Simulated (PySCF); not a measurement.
A PySCF script (with the pyscf-properties extension) for the NMR shieldings of `C1CCC(P[SiH3])CC1`, C6H15PSi, on a GFN2-xTB geometry:

```python
import basis_set_exchange as bse
import numpy as np
from pyscf import gto, dft
from pyscf.prop import nmr

atoms = """
Si   -3.364838    0.804345    0.629883
P    -1.843881   -0.623764    1.430882
C    -0.454795   -0.358869    0.195962
C     0.582792   -1.471596    0.337627
C     1.739189   -1.254719   -0.634122
C     2.389881    0.104403   -0.396283
C     1.356727    1.218607   -0.532107
C     0.199351    0.998846    0.437996
H    -3.138191    2.105253    1.261066
H    -3.296842    0.969095   -0.826784
H    -4.684920    0.290779    0.989578
H    -2.375686   -1.738836    0.786783
H    -0.873968   -0.385347   -0.818151
H     0.960976   -1.476456    1.363528
H     0.113943   -2.442163    0.152822
H     1.363958   -1.302298   -1.659486
H     2.478174   -2.049152   -0.510459
H     3.201106    0.260407   -1.110695
H     2.818426    0.129934    0.608093
H     0.970769    1.232029   -1.554560
H     1.823853    2.186216   -0.336220
H     0.570626    1.034676    1.466347
H    -0.541401    1.795594    0.321864
"""
names = dict.fromkeys(["Si", "P", "C", "H"], "pcSseg-1")
basis = {el: gto.basis.parse(bse.get_basis(n, elements=[el], fmt="nwchem")) for el, n in names.items()}
mol = gto.M(atom=atoms, basis=basis, charge=0, verbose=0)
mf = dft.RKS(mol, xc="PBE0")
mf.grids.level = 2
mf.grids.alignment = dft.numint.BLKSIZE   # the property module wants whole blocks of grid points
mf.conv_tol = 1e-9
mf.kernel()

calc = nmr.RKS(mf)   # GIAO
C = mf.mo_coeff
Co = C[:, mf.mo_occ > 0]
resp = mf.gen_response(singlet=True, hermi=2)
def vind(x):   # induced exchange potential for any number of trial vectors
    d = np.einsum("pi,xij,qj->xpq", C, 2 * x.reshape(-1, C.shape[1], Co.shape[1]), Co, optimize=True)
    return np.einsum("xpq,pi,qj->xij", resp(d - d.transpose(0, 2, 1)), C, Co, optimize=True).ravel()
mo1, _ = nmr.rhf.solve_mo1(calc, with_cphf=vind)
sigma = calc.kernel(mo1)
for i, s in enumerate(sigma):   # ppm
    w = np.linalg.eigvalsh((s + s.T) / 2)
    print("%2d %-2s iso %8.1f  s11 %8.1f  s22 %8.1f  s33 %8.1f" % (i, mol.atom_pure_symbol(i), w.mean(), *w))
```

Task: Give the expected output.

Result: 
```
 0 Si iso    427.8  s11    381.7  s22    434.0  s33    467.8
 1 P  iso    506.2  s11    418.6  s22    451.4  s33    648.5
 2 C  iso    149.9  s11    138.2  s22    151.4  s33    160.2
 3 C  iso    147.5  s11    135.8  s22    145.2  s33    161.4
 4 C  iso    155.8  s11    151.6  s22    157.2  s33    158.5
 5 C  iso    157.0  s11    153.0  s22    156.4  s33    161.8
 6 C  iso    155.8  s11    151.1  s22    157.1  s33    159.1
 7 C  iso    151.3  s11    140.1  s22    154.1  s33    159.8
 8 H  iso     27.7  s11     24.2  s22     26.0  s33     33.1
 9 H  iso     27.7  s11     24.0  s22     26.2  s33     32.7
10 H  iso     27.7  s11     24.2  s22     24.9  s33     34.0
11 H  iso     29.6  s11     23.9  s22     28.0  s33     36.9
12 H  iso     29.8  s11     24.9  s22     31.6  s33     32.9
13 H  iso     30.4  s11     26.3  s22     30.3  s33     34.6
14 H  iso     30.0  s11     24.3  s22     30.3  s33     35.3
15 H  iso     30.4  s11     26.8  s22     28.5  s33     36.0
16 H  iso     29.9  s11     24.8  s22     27.7  s33     37.2
17 H  iso     30.0  s11     25.0  s22     27.5  s33     37.4
18 H  iso     30.5  s11     27.2  s22     28.0  s33     36.3
19 H  iso     30.5  s11     26.5  s22     28.9  s33     36.0
20 H  iso     29.9  s11     24.7  s22     27.9  s33     37.1
21 H  iso     30.6  s11     26.7  s22     30.5  s33     34.7
22 H  iso     30.1  s11     23.5  s22     31.3  s33     35.4
```

These numbers come from an equivalent density-fitted implementation of the same equations, which agrees with the script to about 0.01 ppm for H and up to a few tenths of a ppm for heavy atoms, so last digits may differ.

Size and cost of the density-fitted run: 225 basis functions, 39 s wall time on 1 thread of an Arm Neoverse V2, shared host; peak memory 1.1 GiB.
